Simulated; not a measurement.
Reactions of CH₅BFNSi, SMILES `C=NB(F)[SiH3]`.

Isolated molecules relaxed with PBE0-D4/def2-TZVP; ΔE leaves out vibrations. CCSD(T)/CBS is the MP2 limit (def2-TZVPP, def2-QZVPP) plus CCSD(T) − MP2 in def2-TZVPP, frozen cores. This one scheme is used for every species. For Ge outer-core shells are correlated without core-valence functions, which leaves a few kJ/mol of doubt a bond. Scalar relativity is left out up to krypton. One conformer a species, not always the lowest.

Order these by ΔE at CCSD(T)/CBS, lowest first. (Best estimate.)
A. `C=NB(F)[SiH3]` + `F[SiH](F)S` → `F[SiH](F)S[SiH3]` + `C=NBF`
B. `C=NB(F)[SiH3]` + `CO[SiH](N)O` → `CO[SiH](N)O[SiH3]` + `C=NBF`
C. `C=NB(F)[SiH3]` + `C[SiH](F)[SiH2]N` → `N[SiH2][SiH](F)[SiH3]` + `C=NB(C)F`
D. `C=NB(F)[SiH3]` + `COB(N)O` → `COB(N)O[SiH3]` + `C=NBF`
E. `C=NB(F)[SiH3]` + `BO` → `OBB(F)[SiH3]` + `C=N`
F. `C=NB(F)[SiH3]` + `CCO[SiH3]` → `CB(F)[SiH3]` + `C=NCO[SiH3]`
G. `C=NB(F)[SiH3]` + `CS[SiH2][GeH3]` → `CSB(F)[SiH3]` + `C=N[SiH2][GeH3]`

B (-1.27 eV), D (-1.09 eV), A (-0.82 eV), C (-0.16 eV), G (+0.34 eV), F (+0.85 eV), E (+1.35 eV).

Largest T1 diagnostic: 0.015, for `OBB(F)[SiH3]`.

Wall-clock times of runs on species here: PBE0-D4/def2-TZVP vibrational analysis (11 runs), 11 s to 3.1 min each. They ran on 2 to 4 threads of various AMD EPYC, Arm Neoverse and Intel Xeon processors (where recorded). Some shared hosts; development build.
